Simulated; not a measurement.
Polarisability of the germanium ion Ge2+, [Ar] 3d10 4s2, at imaginary frequency. All-electron calculation, non-relativistic Kohn-Sham, LDA (Slater exchange, Perdew-Wang correlation), spin-polarised, spherical densities, point nucleus. Program: a radial shooting solver on a logarithmic mesh with Libxc functionals. Response by self-consistent Sternheimer equations with the Hartree and adiabatic LDA kernel.

w (hartree),alpha1(iw) (bohr^3),alpha2(iw) (bohr^5)
0.00266,10.44,31.38
0.0143,10.43,31.37
0.0360,10.38,31.31
0.0697,10.19,31.12
0.118,9.751,30.64
0.186,8.895,29.61
0.280,7.529,27.63
0.413,5.786,24.26
0.605,4.032,19.35
0.892,2.605,13.52
1.35,1.605,8.075
2.12,0.9478,4.099
3.59,0.5120,1.750
6.94,0.2205,0.5832
17.5,0.05426,0.1133

Static values: alpha1 = 10.44 bohr^3 (1.548 angstrom^3; uncoupled 18.36), alpha2 = 31.38 bohr^5, alpha3 = 174.6 bohr^7. C6 = 40.52, C8 = 751.1, triple-dipole C9 = 297.8 atomic units. One-pole (London) frequency 4 C6 / (3 alpha1^2) = 0.495 hartree, against 1.072 for minus the highest occupied eigenvalue. The dipole shielding factor is 0.937, as the force sum rule N/Z = 0.938 demands.

The run behind this took 0.55 s on one thread (processor not recorded).
